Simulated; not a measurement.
Results of a calculation; reference values are marked as such.
Exchange energies: the exact (Fock) value of the Kohn-Sham orbitals and density-functional approximations, in hartree. Species: Hg2+ [Xe] 4f14 5d10; Rn [Rn]; Sn4+ [Kr] 4d10; Rf2+ [Rn] 5f14 7s2; Kr [Kr]. Level of theory: non-relativistic Kohn-Sham, exchange-only LDA, spin-polarised, spherical densities, point nucleus (a radial shooting solver on a logarithmic mesh with Libxc functionals). Every spin shell is full or empty, so the densities are truly spherical. Functionals are evaluated on that one density, not self-consistently.

functional,Hg2+,Rn,Sn4+,Rf2+,Kr
exact,-344.573,-387.178,-157.643,-527.251,-93.6237
LDA,-331.52,-372.80,-149.90,-509.63,-88.479
B88,-344.83,-387.28,-157.62,-527.68,-93.709
PBEsol,-338.42,-380.29,-154.00,-518.91,-91.289
PW86,-343.25,-385.44,-157.26,-524.92,-93.680
SOGGA,-338.40,-380.26,-153.98,-518.88,-91.273
B86b,-344.61,-387.02,-157.57,-527.29,-93.708
G96,-346.21,-388.86,-158.14,-529.92,-93.956
EV93,-342.85,-384.94,-157.15,-524.40,-93.614
APBE,-345.45,-387.94,-158.06,-528.43,-94.047
r2SCAN,-343.99,-386.32,-157.46,-526.07,-93.627
MS2,-342.31,-384.46,-156.67,-523.79,-93.238

Run times: 5 timed runs behind this took 0.17 to 0.33 s of wall time each (median 0.26 s), on one thread (processor not recorded).
